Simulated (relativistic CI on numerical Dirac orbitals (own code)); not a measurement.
Radial Dirac CI calculation of Fl+.

Command:

```sh
python run_levels.py task.json out
```

Input:

```
atom Fl  Z=114  charge=1  electrons=113
nucleus A=290  rms_radius_fm=6.1036
hamiltonian dirac-coulomb  breit=on  qed=on  c_scale=1
orbitals kli  potential=per-configuration
slater_scale 1
correlation none
mixing on
grid step=0.03 r_max=590.7
scf mixing=0.4 start=green max_iterations=150 tolerance=2e-08 node_fill=0.05
configurations
  [Rn] 5f14 6d10 7s2 7p
  [Rn] 5f14 6d10 7s2 7d
  [Rn] 5f14 6d10 7s2 8s
end
```

Output:

```
SCF 1: [Rn] 5f14 6d10 7s2 7p
 iter      energy (Ha)   residual   last orbital (Ha)
    1    -49663.961382   3.22e+00     -0.72694
    2    -49708.420583   1.51e+00     -0.45579
    3    -49714.333724   5.99e-01     -0.41822
    4    -49715.530677   8.57e-02     -0.42773
    5    -49715.538105   3.10e-02     -0.42159
    6    -49715.544698   1.10e-02     -0.41784
    7    -49715.547975   3.03e-03     -0.41962
    8    -49715.547507   1.67e-04     -0.41915
    9    -49715.547492   9.43e-05     -0.41909
   10    -49715.547509   3.82e-06     -0.41911
   11    -49715.547508   1.32e-06     -0.41911
   12    -49715.547508   2.90e-08     -0.41911
   13    -49715.547508   2.04e-09     -0.41911
SCF 2: [Rn] 5f14 6d10 7s2 7d
 iter      energy (Ha)   residual   last orbital (Ha)
    1    -49664.221957   3.22e+00     -0.27475
    2    -49708.121470   1.51e+00     -0.21174
    3    -49714.065343   5.97e-01     -0.20167
    4    -49715.254611   7.84e-02     -0.20085
    5    -49715.260493   2.95e-02     -0.19965
    6    -49715.267491   1.04e-02     -0.19878
    7    -49715.270414   2.54e-03     -0.19900
    8    -49715.269982   2.08e-04     -0.19892
    9    -49715.270042   2.93e-05     -0.19891
   10    -49715.270049   1.04e-05     -0.19891
   11    -49715.270047   1.90e-06     -0.19891
   12    -49715.270047   1.65e-08     -0.19891
SCF 3: [Rn] 5f14 6d10 7s2 8s
 iter      energy (Ha)   residual   last orbital (Ha)
    1    -49664.353286   3.22e+00     -0.37254
    2    -49708.187461   1.51e+00     -0.29647
    3    -49714.156090   5.92e-01     -0.28064
    4    -49715.331465   7.96e-02     -0.27951
    5    -49715.337316   2.90e-02     -0.27781
    6    -49715.343952   1.02e-02     -0.27666
    7    -49715.346881   2.62e-03     -0.27701
    8    -49715.346373   4.46e-04     -0.27690
    9    -49715.346480   2.24e-05     -0.27690
   10    -49715.346486   8.06e-06     -0.27690
   11    -49715.346484   1.42e-06     -0.27690
   12    -49715.346484   9.78e-09     -0.27690
orbital energies (Ha): 6s -6.2582  6p1/2 -4.7481  6p3/2 -2.8359  6d3/2 -1.0986  6d5/2 -0.9408  7s -0.9308  7p1/2 -0.6009  7p3/2 -0.4191
configuration averages (Ha): Dirac-Coulomb, Breit, QED
  7p                          -49715.547508   85.676058   60.742068
  7d                          -49715.270047   85.675041   60.741984
  8s                          -49715.346484   85.675272   60.742312
levels: no., configuration, term, J, E (cm-1), weight
   1 7p                     2P*  1/2              0.0  1.00
   2 7p                     2P*  3/2          43050.8  1.00
   3 8s                     2S   1/2          72701.4  1.00
   4 7d                     2D   3/2          88787.9  1.00
   5 7d                     2D   5/2          89732.0  1.00
lowest total energy -49569.260152 Ha
end: converged
```

Against the reference input this run has: end of the grid at 590.7 bohr, grid step 0.03. The reference run ends at -49569.260932 Ha with Breit and QED terms.

With so few configurations and no correlation, terms lie too far apart (by 10 to 50 % or more near neutrality), their order can be wrong, and levels of other configurations are missing.
